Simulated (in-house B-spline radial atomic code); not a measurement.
Spin-orbit splittings of orbital energies (j = l + 1/2 less j = l - 1/2) and ratios of mean radii (lower j over upper j) along the 6-electron series, configuration [He] 2s2 2p2. Computed with an all-electron radial atomic-structure program (B-spline basis): Dirac-Hartree-Fock, average of the configuration, finite nuclei.

For ions that NIST doesn't list, the configuration is carried over from the isoelectronic series.

| ion | Z | splitting of 2p (eV) | radius ratio of 2p |
| --- | --- | --- | --- |
| No96+ | 102 | 6916.43 | 0.77243 |
| Lr97+ | 103 | 7279.53 | 0.76664 |
| Rf98+ | 104 | 7660.98 | 0.76071 |
| Db99+ | 105 | 8061.65 | 0.75465 |
| Sg100+ | 106 | 8482.61 | 0.74845 |
| Bh101+ | 107 | 8925.03 | 0.74211 |
| Hs102+ | 108 | 9390.26 | 0.73561 |
| Mt103+ | 109 | 9879.03 | 0.72898 |
| Ds104+ | 110 | 10393.4 | 0.72218 |
| Rg105+ | 111 | 10935 | 0.71522 |
| Cn106+ | 112 | 11505.2 | 0.70809 |
| Fl108+ | 114 | 12738.9 | 0.69331 |
| Mc109+ | 115 | 13406.8 | 0.68563 |
| Lv110+ | 116 | 14111.3 | 0.67777 |
| Ts111+ | 117 | 14855.4 | 0.6697 |
| Og112+ | 118 | 15641.8 | 0.66142 |

(1) With what power of Z does the column «splitting of 2p (eV)» change over this range?

Answers

(1) A fit of the logarithm of its size against log Z from Z = 102 to 118 has slope 5.60. An unscreened hydrogenic electron would give 4 at low Z; screening makes the apparent power larger near the neutral end, and relativity raises it again at high Z.

Time and hardware: 16 timed runs behind this needed 0.21 to 0.56 s of wall time each (median 0.38 s), on one thread (processor not recorded).
